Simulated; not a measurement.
All-electron atom: Li in [He] 2s0.75 3s0.25 (fractional occupations, a model configuration).

Method: non-relativistic Kohn-Sham, RPBE, spin-unpolarised, spherical densities, point nucleus; without spin polarisation the odd electron is poorly described; computed with a radial shooting solver on a logarithmic mesh with Libxc functionals.

Energy parts (eV):
part                    energy
total                 -202.930
kinetic                201.643
electron-nucleus      -462.320
Hartree                106.683
exchange-correlation   -48.936

Orbitals (lengths in bohr, moments of r in powers of bohr):
orbital	occ.	eigenvalue (eV)	<1/r>
1s	2	-53.1968	2.679
2s	0.75	-3.5514	0.3716
3s	0.25	-0.6304	0.1027

The highest occupied level is 3s at -0.630 eV. The density falls to 0.001 e/bohr^3 at r = 3.83 bohr. Summed over all electrons, <r^2> = 59.88 bohr^2, which gives a Langevin (diamagnetic) susceptibility term of -47.4 x 10^-6 cm^3/mol. Virial ratio -V/T = 2.00638.

Cost: the run behind this needed 0.09 s (wall time) on one thread (processor not recorded).
